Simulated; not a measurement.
Fm8+, configuration [Rn] 5f6. All-electron calculation, scalar-relativistic Kohn-Sham, BLYP, spin-polarised, spherical densities, finite nucleus; open shells are filled with parallel spins first (spin-orbit coupling, left out, can overturn this in heavy ions); Fermi nuclear charge, rms radius 5.89 fm (estimated from 0.836 A^(1/3) + 0.57 fm). Program: a radial shooting solver on a logarithmic mesh with Libxc functionals.

Unscreened Slater integrals over Kohn-Sham orbitals (cm^-1). They are taken over the spin-up orbitals.

\begin{tabular}{lr}
integral & value \\ \hline
F0(5f,5f) & 215870 \\
F2(5f,5f) & 110900 \\
F4(5f,5f) & 73922 \\
F6(5f,5f) & 54872 \\
F0(5f,6p) & 166250 \\
F2(5f,6p) & 72340 \\
G2(5f,6p) & 38848 \\
G4(5f,6p) & 30689 \\
F0(5f,6s) & 186770 \\
G3(5f,6s) & 52745 \\
F0(5f,5d) & 238410 \\
F2(5f,5d) & 119960 \\
F4(5f,5d) & 79608 \\
G1(5f,5d) & 147180 \\
G3(5f,5d) & 92247 \\
G5(5f,5d) & 66375 \\
F0(6p,6p) & 145280 \\
F2(6p,6p) & 80240 \\
F0(6p,6s) & 155920 \\
G1(6p,6s) & 97815 \\
F0(6p,5d) & 174380 \\
F2(6p,5d) & 62466 \\
G1(6p,5d) & 17844 \\
G3(6p,5d) & 17649 \\
F0(6s,6s) & 170920 \\
F0(6s,5d) & 198870 \\
G2(6s,5d) & 34852 \\
F0(5d,5d) & 270690 \\
F2(5d,5d) & 143560 \\
F4(5d,5d) & 98332 \\
\end{tabular}

Derived for the open shells (J is the average intra-shell exchange parameter used in DFT+U). 5f: F4/F2 = 0.667, F6/F2 = 0.495, J = (286 F2 + 195 F4 + 250 F6)/6435 = 9301 cm^-1.

The run behind this took 0.42 s (wall time) on one thread (processor not recorded).
